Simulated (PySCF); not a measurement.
A species of formula C7H12OSSi has this rotational fingerprint, computed with PBE0/pcSseg-1 in PySCF (dipole) on a GFN2-xTB geometry, gas phase:

```
Rotational constants : A = 1052, B = 883.8, C = 584.3 MHz
Dipole components    : |μa| = 2.21 D, |μb| = 0.02 D, |μc| = 2.61 D
Inertial defect      : -187.48 u·Å²
κ                    : 0.28
```

Question: Which candidate fits, each taken in the one conformer that was computed?
A. `[O:1]=[CH:2][CH2:3][C:4]1=[C:5]([CH2:6][CH2:7][SH:8])[SiH2:9][CH2:10]1` with O1–C2–C3–C4 15°, C2–C3–C4–C5 -109°, C4–C5–C6–C7 104°, C5–C6–C7–S8 -73°, C6–C7–S8–H 60°
B. `[CH2:1]=[C:2]([SiH2:3][O:4][C:5]([CH3:6])=[S:7])[CH:8]1[CH2:9][CH2:10]1` with C1–C2–Si3–O4 -3°, C2–Si3–O4–C5 -179°, Si3–O4–C5–C6 179°, C1–C2–C8–C9 -28°
C. `[CH3:1][O:2][C:3]1=[CH:4][C@@H:5]([C:6]([CH3:7])=[S:8])[SiH2:9][CH2:10]1` with C1–O2–C3–C4 0°, C4–C5–C6–C7 31°

Answer: A. It is O=CCC1=C(CCS)[SiH2]C1, an asymmetric top, point group C1. The candidates at the same level (rigid rotor, commonest isotopes):

```
                      SMILES  A (MHz)  B (MHz)  C (MHz)  μa (D)  μb (D)  μc (D)  Δ (u·Å²)  point group                        rotor
COC1=C[C@@H](C(C)=S)[SiH2]C1     1714    585.5    485.0    3.79    0.41    0.57   -115.88           C1               asymmetric top
       O=CCC1=C(CCS)[SiH2]C1     1052    883.8    584.3    2.21    0.02    2.61   -187.48           C1               asymmetric top
     C=C([SiH2]OC(C)=S)C1CC1     2543    433.0    382.0    1.79    1.91    0.11    -42.68           C1  near-prolate asymmetric top
```

`COC1=C[C@@H](C(C)=S)[SiH2]C1` has A 63 % too high; `C=C([SiH2]OC(C)=S)C1CC1` has A 142 % too high. No structure here is proved a minimum.

Timing: 3 timed runs behind this (PBE0/pcSseg-1 NMR shielding; inputs of 22 atoms) took 2 to 3.1 min of wall time each, on one thread of Arm Neoverse N1 or Intel Xeon at 2.5 GHz. The hosts were shared with other jobs.
